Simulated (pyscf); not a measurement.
H₃C–In=S, singlet

Gas-phase minimum from PySCF at ωB97X-D3(BJ)/def2-SVP, one conformer. 

```
C
H 1 1.0994
H 1 1.0995 2 109.24
H 1 1.0995 2 109.23 3 -119.42
In 1 2.1162 2 109.72 4 -120.27
S 5 2.1853 4 157.35 1 -179.95
```

Properties at ωB97X-D3(BJ)/def2-SVP:

```yaml
harmonic_wavenumbers_unscaled: 114, 115, 475, 577, 744, 744, 1231, 1441, 1441, 3086, 3203, 3204 cm⁻¹
zero_point_energy: 23.4 kcal/mol
rotational_symmetry_number: 3
Entropy of this conformer at 298 K and 1 atm, rigid rotor and harmonic oscillator, modes under 100 cm⁻¹ raised to 100: 295.5 J/(mol K)
dipole_moment: 5.53 D
```

Single-point totals, which compare only within one level (frozen core for MP2 and CC):

| level | total energy (hartree) |
|---|---|
| ωB97X-D3(BJ)/def2-TZVP | -628.39361 |
| PBE/def2-TZVP | -628.06781 |
| r²SCAN/def2-TZVP | -628.30965 |
| B3LYP-D3(BJ)/def2-TZVP | -628.38687 |
| PBE0-D3(BJ)/def2-TZVP | -628.10502 |
| M06-2X/def2-TZVP | -628.17834 |
| ωB97M-D3(BJ)/def2-TZVP | -628.37379 |
| HF/def2-TZVPP | -626.40267 |
| MP2/def2-TZVPP | -627.03572 |
| CCSD/def2-TZVPP | -627.05206 |
| CCSD(T)/def2-TZVPP | -627.08068 |

The CCSD(T) − MP2 part came from the unnamed code, without density fitting, on the same reference. The frozen core leaves the outer d or s,p core shells of the metals and heavy elements correlated in the MP2 and CC values, and def2-TZVPP describes them poorly, so these totals are far from the basis limit. Elements past Kr carry the def2 core potentials, without spin-orbit coupling.
